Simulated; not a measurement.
Exchange energies: the exact (Fock) value of the Kohn-Sham orbitals and density-functional approximations, in hartree. Species: Hf44+ [Ar] 3d10; Ar [Ar]; Bk4+ [Rn] 5f7; Be+ [He] 2s1; Sr9+ [Ar] 3d10 4s1. Method: non-relativistic Kohn-Sham, exchange-only LDA, spin-polarised, spherical densities, point nucleus; computed with a radial shooting solver on a logarithmic mesh with Libxc functionals. Every spin shell is full or empty, so the densities are truly spherical. Functionals are evaluated on that one density, not self-consistently.

functional	Hf44+	Ar	Bk4+	Be+	Sr9+
exact	-213.303	-30.0524	-469.070	-2.46753	-97.7084
LDA	-201.77	-27.775	-452.65	-2.1367	-92.214
PBE	-211.74	-29.897	-467.46	-2.4380	-97.243
PBEsol	-207.72	-29.046	-461.22	-2.3303	-95.191
RPBE	-212.34	-30.046	-467.94	-2.4787	-97.522
PW91	-212.61	-30.025	-469.20	-2.4459	-97.659
SOGGA	-207.66	-29.036	-461.19	-2.3259	-95.169
EV93	-212.66	-30.346	-466.41	-2.5814	-97.734
revTPSS	-210.84	-29.903	-464.86	-2.4745	-96.866
SCAN	-213.36	-30.148	-469.05	-2.4679	-97.899
MS2	-211.49	-30.066	-465.85	-2.4803	-97.210
TASK	-209.26	-29.175	-461.15	-2.4387	-95.425

Time and hardware: 5 timed runs behind this took 0.06 to 0.3 s of wall time each (median 0.11 s), on one thread (processor not recorded).
